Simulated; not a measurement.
`CS[SiH]([SiH3])[CH2][InH2]` at its PBE0-D4/def2-TZVP geometry, where that method's forces vanish. Total charge 0; spin multiplicity 1. In: def2 effective core potential.

```xyz
17

C    -1.1105   -1.5209    0.9599
S     0.3143   -1.7193   -0.1491
Si    0.4655    0.2980   -1.0139
Si   -1.6493    0.9110   -1.8173
C     1.2521    1.3195    0.2998
In    2.1651   -0.3302    1.4708
H    -2.0345   -1.5509    0.3840
H    -1.0523   -0.5917    1.5264
H    -1.0911   -2.3566    1.6581
H     1.3980    0.0449   -2.1462
H    -2.5828    1.1189   -0.6757
H    -2.2166   -0.1397   -2.7051
H    -1.5498    2.1884   -2.5742
H     1.9930    2.0115   -0.1042
H     0.5411    1.8708    0.9168
H     3.7074   -0.9010    0.9599
H     1.4503   -0.6528    3.0100
```

(1) What forces (eV/Å) does ωB97M-V/def2-TZVPP give on these atoms in the Gaussian-basis code of the program? (Estimate.)

Answers

(1) The calculation gave: 
```
C1  -0.122  0.021  0.096
S2   0.102 -0.067 -0.095
Si3  0.024  0.025 -0.137
Si4 -0.095  0.036 -0.029
C5   0.029  0.003  0.039
In6  0.021  0.017  0.030
H7   0.064  0.007  0.057
H8  -0.011 -0.055 -0.032
H9  -0.019  0.079 -0.048
H10 -0.091  0.028  0.115
H11  0.098 -0.023 -0.116
H12  0.071  0.110  0.100
H13 -0.007 -0.145  0.086
H14 -0.060 -0.046  0.029
H15  0.038 -0.028 -0.047
H16 -0.082  0.028  0.031
H17  0.039  0.010 -0.081
```

Wall-clock times of runs on this molecule (17 atoms): PBE0-D4/def2-TZVPP single point, 2.8 s; B97M-V/def2-TZVPP single point, 5.5 s; wB97M-V/def2-TZVPP single point, 6 s; PBE0-D4/def2-TZVP relaxation, 77 s. They ran on one NVIDIA H100 GPU, with 2 threads of AMD EPYC 7R13. The hosts and some GPUs were shared, and the program was a development build.
